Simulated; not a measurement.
Reaction (formal exchange of groups at a Te–C bond): `N=C(S)[TeH]` + `BNC` → `BNC[TeH]` + `N=CS`

Gas-phase electronic energies from the program, PBE0-D4/def2-TZVP geometries. CBS: MP2 limit from def2 TZ/QZ plus the TZ coupled-cluster correction, frozen cores. This one scheme is used for every species. def2 core potentials past Kr. For Te outer-core shells are correlated without core-valence functions, which leaves a few kJ/mol of doubt a bond. One conformer a species, not always the lowest.

```csv
species,CCSD/def2-TZVPP energy (Eh)
`N=C(S)[TeH]`,-759.61501
`BNC`,-121.10077
`BNC[TeH]`,-388.52503
`N=CS`,-492.19100
```

**Question.** Work out ΔE.

**Answer.** ΔE = (-388.52503) + (-492.19100) − (-759.61501) − (-121.10077) = -0.00025 Eh = -0.01 eV. CCSD(T)/CBS gives +0.04 eV.

Largest T1 diagnostic among the species: 0.014.

In def2-TZVPP, CCSD(T) changes the Hartree–Fock value by +0.07 eV (the triples alone add +0.02 eV) and MP2 changes it by +0.11 eV.

Wall times of runs on species here (6 to 10 atoms): PBE0-D4/def2-TZVPP single point (4 runs), 0.85 to 3.3 s each; PBE0-D4/def2-TZVP vibrational analysis (2 runs), 28 s to 1.9 min each. They ran on 2 to 4 threads of various AMD EPYC and Arm Neoverse processors. The hosts were shared, and the program was a development build.
